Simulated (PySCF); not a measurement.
# Optical rotation: `C=C[C@H]1CO[C@@H]1C#N`, C₆H₇NO

Geometry:
| atom | x (Å) | y (Å) | z (Å) |
| --- | --- | --- | --- |
| C1 | -2.114 | -1.210 | -0.049 |
| C2 | -1.128 | -0.551 | 0.531 |
| C3 | -0.097 | 0.222 | -0.210 |
| C4 | 0.273 | 1.608 | 0.348 |
| O5 | 1.619 | 1.205 | 0.606 |
| C6 | 1.379 | -0.124 | 0.134 |
| C7 | 2.184 | -0.494 | -1.007 |
| N8 | 2.786 | -0.779 | -1.936 |
| H9 | -2.235 | -1.222 | -1.120 |
| H10 | -2.841 | -1.761 | 0.521 |
| H11 | -1.022 | -0.552 | 1.609 |
| H12 | -0.296 | 0.217 | -1.282 |
| H13 | 0.225 | 2.433 | -0.367 |
| H14 | -0.245 | 1.887 | 1.270 |
| H15 | 1.507 | -0.870 | 0.929 |

Computed, not measured: TDDFT B3LYP/def2-SVPD circular dichroism and optical rotation, one conformer, gas phase in PySCF. Geometry: GFN2-xTB.

The molecule is flexible and this is one conformer; a measurement averages over conformers.

Stereocentres: C3 S, C6 S.

Question: What is the specific rotation at 633, 589.3, 546, 436, 405, 365, 355 nm?

Answer: [α] in deg dm⁻¹ (g/mL)⁻¹:
```
λ (nm)  origin-invariant length gauge  modified velocity gauge  length gauge (centre of mass)  isotropic polarisability (au)
   633                           -3.6                     -6.6                           -3.4                           78.9
 589.3                           -6.4                     -9.9                           -6.1                           79.2
   546                          -11.0                    -15.0                          -10.6                           79.6
   436                          -43.3                    -49.6                          -42.7                           81.3
   405                          -66.5                    -73.7                          -65.7                           82.1
   365                         -122.1                   -130.6                         -120.9                           83.4
   355                         -144.0                   -152.9                         -142.7                           83.9
```

Question: And for the mirror image at 589.3 nm?

Answer: +6.4 deg dm⁻¹ (g/mL)⁻¹ (origin-invariant length gauge): the same size and the opposite sign.

Question: What is the molar rotation [Φ] = [α]·M/100 of the geometry above at 589.3 nm?

Answer: With M = 109.13 g/mol, -7.0 deg cm² dmol⁻¹ (origin-invariant length gauge).

The first excitation lies at 6.16 eV (201 nm) with R = -12.4 × 10⁻⁴⁰ esu² cm² (velocity form).

Cost: the PySCF run behind this (15 atoms in its input) took 58 s on one thread of Arm Neoverse V2, with a peak memory of 0.88 GiB. The host was shared, so the time is rough.
